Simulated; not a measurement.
Excited configurations of Sg: one electron is placed in a higher orbital outside [Rn] 5f14 6d3 7s2. The ground configuration is [Rn] 5f14 6d4 7s2. Method: scalar-relativistic Kohn-Sham, PBE, spin-unpolarised, spherical densities, finite nucleus; Fermi nuclear charge, rms radius 5.97 fm (estimated from 0.836 A^(1/3) + 0.57 fm); computed with a radial shooting solver on a logarithmic mesh with Libxc functionals. Excitation = E - E(ground); binding = E(ion) - E, where the ion is the core of charge +1; n* = 1/sqrt(2 binding) in atomic units, and the quantum defect is n - n*.

outer orbital  excitation (eV)  binding (eV)     n*  quantum defect  eigenvalue (eV)  <r> (bohr)
6f                       6.708         0.919  3.848           2.152           -0.430       17.04
7p                       3.192         4.435  1.752           5.248           -2.154       4.601
7d                       6.064         1.563  2.951           4.049           -0.722       10.67
7f                       6.986         0.641  4.608           2.392           -0.367       28.68

The Delta-SCF ionisation energy is 7.627 eV (NIST Atomic Spectra Database: 7.8 eV, semi-empirical). Self-interaction in the functional shifts the binding energies and quantum defects, so they are the method's values and not measured ones. Spin polarisation and multiplet splitting are left out, so open shells lie too high by an amount that depends on their filling. Spin-orbit splitting is averaged out at the scalar-relativistic level.

Beside tabulated values, note that spin-unpolarised runs miss the spin-polarisation part of the exchange energy of open shells, and scalar-relativistic runs lack spin-orbit coupling.

Time and hardware: 6 timed runs behind this took 0.22 to 0.33 s of wall time each (median 0.24 s), on one thread (processor not recorded).
